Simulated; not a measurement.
Species: No24+. Configuration: [Xe] 4f14 5d9 6s1 (not the ground configuration). Method: scalar-relativistic Kohn-Sham, r2SCAN, spin-polarised, spherical densities, finite nucleus; open shells are filled with parallel spins first (spin-orbit coupling, left out, can overturn this in heavy ions); meta-GGA in the generalised Kohn-Sham scheme; Fermi nuclear charge, rms radius 5.9 fm (estimated from 0.836 A^(1/3) + 0.57 fm); computed with a radial shooting solver on a logarithmic mesh with Libxc functionals.

Normalised radial functions P(r) = r R(r), r in bohr:

```
   r/bohr * 6s down (the largest magnitude, 1.31, reaches the edge; | marks zero)
0.0005648                             | *
0.0007472                             | *
0.0009808                             |  *
 0.001287                             |  *
 0.001703                             |   *
 0.002236                             |   *
 0.002958                             |   *
 0.003883                             |   *
 0.005138                             |   *
 0.006744                             |   *
 0.008852                             | *
  0.01171                             |*
  0.01537                           * |
  0.02034                         *   |
   0.0267                       *     |
  0.03505                       *     |
  0.04637                          *  |
  0.06086                             |  *
  0.08053                             |       *
   0.1057                             |       *
   0.1387                            *|
   0.1836                  *          |
    0.241                   *         |
   0.3188                             |    *
   0.4185                             |                *
   0.5537                             |       *
   0.7268             *               |
    0.954  *                          |
    1.262           *                 |
    1.657                        *    |
    2.192                            *|
    2.877                             *
```

6s down (empty): eigenvalue -536.87 eV, 5 radial nodes at r = 0.0126, 0.0532, 0.137, 0.296, 0.609 bohr, <r> = 0.946 bohr, 90 % of the charge inside 1.31 bohr.

The calculation behind this needed 0.18 s (wall time) on one thread (processor not recorded).
